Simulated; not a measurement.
`C[O][GeH]([OH])[F]` → `[CH2]` (triplet) + `[OH][GeH]([OH])[F]`  (formal loss of a carbene)

Program: an electronic-structure code. Geometries: PBE0-D4/def2-TZVP. ΔE: electronic, gas phase. CBS: MP2 limit from def2 TZ/QZ plus the TZ coupled-cluster correction, frozen cores. This one scheme is used for every species. Triplets are unrestricted, without spin–orbit coupling. For Ge outer-core shells are correlated without core-valence functions, which leaves a few kJ/mol of doubt a bond. Scalar relativity is left out up to krypton. One conformer a species, not always the lowest.

```tsv
species	CCSD/def2-TZVPP energy (Eh)
`C[O][GeH]([OH])[F]`	-2366.69949
`[CH2]` (triplet)	-39.07515
`[OH][GeH]([OH])[F]`	-2327.48786
```

(1) Work out ΔE.

Largest T1 diagnostic among the species: 0.012.

## Answers

(1) ΔE = (-39.07515) + (-2327.48786) − (-2366.69949) = 0.13648 Eh = +358.3 kJ/mol. CCSD(T)/CBS gives +378.4 kJ/mol.

From PBE to PBE0 (25 % exact exchange), in def2-TZVPP and without D4, ΔE moves by −9.5 kJ/mol. In def2-TZVPP, CCSD(T) changes the Hartree–Fock value by +127.7 kJ/mol (the triples alone add +10.7 kJ/mol) and MP2 changes it by +135.2 kJ/mol.

Wall-clock times of runs on species here (3 to 10 atoms): PBE0-D4/def2-TZVPP single point (3 runs), 0.5 to 4 s each; PBE0-D4/def2-TZVP vibrational analysis (2 runs), 1.9 to 80 s each. They ran on 2 threads of AMD EPYC 7R13 (where recorded). Some hosts were shared, so the times are rough. The program was a development build.
